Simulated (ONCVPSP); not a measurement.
**Transferability test, ONCV potential for silicon**

silicon (Si), optimised norm-conserving Vanderbilt (ONCV), made with ONCVPSP 4.0.1 (PBE, scalar-relativistic). Core [He], reference 2s2 2p6 3s1.5 3p2.5. Waves: 2s+3s: rc 1.10 bohr, ncon 4, nbas 7, qcut 12.7 1/bohr, 2 projectors; 2p+3p: rc 0.95 bohr, ncon 3, nbas 8, qcut 17.6 1/bohr, 2 projectors; d scattering state at 0.03 Ha: rc 1.10 bohr, ncon 5, nbas 7, qcut 10.3 1/bohr, 1 projector. Local part: polynomial inside 0.75 bohr (lpopt 5, dvloc0 0 Ha). Core correction: Teter function, fcfact 4, rcfact 1.3.

Energies are relative to the spin-unpolarised reference configuration 2s2 2p6 3s1.5 3p2.5; without spin polarisation the order of configurations can differ from experiment. Not all tests gave a result: 1 of 4 tests not solved or not reliable.

| valence configuration | charge | ΔE all-electron (eV) | error AE − PS (meV) |
| --- | --- | --- | --- |
| 2s2 2p6 3s2 3p2 | 0 | -3.387 | 0.0 |
| 2s2 2p6 3s2 3p1 | +1 | 4.353 | +0.7 |
| 2s2 2p6 3s2 3p0 | +2 | 20.346 | +3.6 |

The ONCVPSP run behind this took 2.7 s (wall time) on one thread (processor not recorded).
